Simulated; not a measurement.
Lr5+, 98 electrons, occupied as [Rn] 5f12.

Calculated with a radial shooting solver on a logarithmic mesh with Libxc functionals: non-relativistic Kohn-Sham, LDA (Slater exchange, Perdew-Wang correlation), spin-unpolarised, spherical densities, point nucleus; relativity is left out, which matters for an element this heavy.

Energy parts (Ry):
| part | energy |
|---|---|
| total | -67090.5459 |
| kinetic | 67074.3464 |
| electron-nucleus | -158793.3963 |
| Hartree | 25650.2362 |
| exchange-correlation | -1021.7321 |

Orbitals (lengths in bohr, moments of r in powers of bohr; r(90%) holds 90 % of the orbital's charge):
orbital  occ.  eigenvalue (Ry)  r(90%)
1s          2        -9334.886  0.0261
2s          2        -1660.320  0.0935
2p          6        -1613.014  0.0829
3s          2        -437.3053   0.219
3p          6        -413.4902   0.212
3d         10        -368.8387   0.189
4s          2        -119.9924   0.448
4p          6        -108.5437   0.449
4d         10        -87.03351   0.449
4f         14        -56.85335   0.435
5s          2        -30.04341   0.887
5p          6        -25.27134   0.922
5d         10        -16.71917    1.01
6s          2         -7.45388    1.93
5f         12         -6.30759    1.34
6p          6         -6.00264    2.12
6d          0         -3.76473    2.68
7s          0         -2.92782    3.88

The highest occupied level is 6p at -81.670 eV. Virial ratio -V/T = 2.00024. Summed over all electrons, <r^2> = 42.80 bohr^2, which gives a Langevin (diamagnetic) susceptibility term of -33.9 x 10^-6 cm^3/mol.

Timing: the run behind this took 0.14 s of wall time on one thread (processor not recorded).
